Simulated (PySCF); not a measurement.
CH, charge +1, singlet, geometry from GFN2-xTB (a state made from the parent by changing its charge); CCSD/aug-cc-pVDZ in PySCF.

Starting point, a job that works:

PySCF was given this input:
```python
from pyscf import gto, scf, cc

mol = gto.Mole()
mol.atom = '''
    C    -0.000000   -0.000000   -0.171477
    H     0.000000    0.000000    1.028862
'''
mol.basis = 'aug-cc-pvdz'
mol.charge = 1
mol.spin = 0
mol.verbose = 4
mol.build()

mf = scf.RHF(mol)
mf.kernel()

mycc = cc.CCSD(mf)
mycc.kernel()
print('E(CCSD) = %.10f' % mycc.e_tot)
mf.analyze()
```

It converges to -38.00239 Eh.

Edit:
```diff
 mf = scf.RHF(mol)
+mf.max_cycles = 200
+mf.conv_tol = 1e-2
 mf.kernel()
```

Question: What does the program do after this edit?

Answer: mf.max_cycles is no attribute (max_cycle is), and conv_tol is loose. The run ends without an error and gives nearly the same energy, -10.1 µEh from the correct input's -38.00239 Eh.

Edit:
```diff
 mol.charge = 1
-mol.spin = 0
+mol.spin = 1
 mol.build()
```

Question: What happens when this is run?

Answer: spin was given the multiplicity 2S+1, but PySCF reads 2S. The program stops before any SCF cycle: `RuntimeError: Electron number 6 and spin 1 are not consistent`.

Edit:
```diff
 mol.charge = 1
-mol.spin = 0
+mol.spin = 2
 mol.build()
-mf = scf.RHF(mol)
+mf = scf.UHF(mol)
 mf.kernel()
```

Question: Predict the outcome of the edited job.

Answer: The spin was typed as 2, another state of the same parity. The run ends without an error, but with the wrong result: -37.96115 Eh against -38.00239 Eh for the correct input (25.88 kcal/mol). Signs: electrons (alpha, beta) 4, 2 in place of 3, 3; <S^2> 2.00 in place of 0.00.

Edit:
```diff
 mol.atom = '''
-    C    -0.000000   -0.000000   -0.171477
-    H     0.000000    0.000000    1.028862
+C    -0.00000000   -0.00000000   -0.17147693
 '''
```

Question: What happens when this is run?

Answer: The line of atom 2 (H) was lost. The program stops before any SCF cycle: `RuntimeError: Electron number 5 and spin 0 are not consistent`.
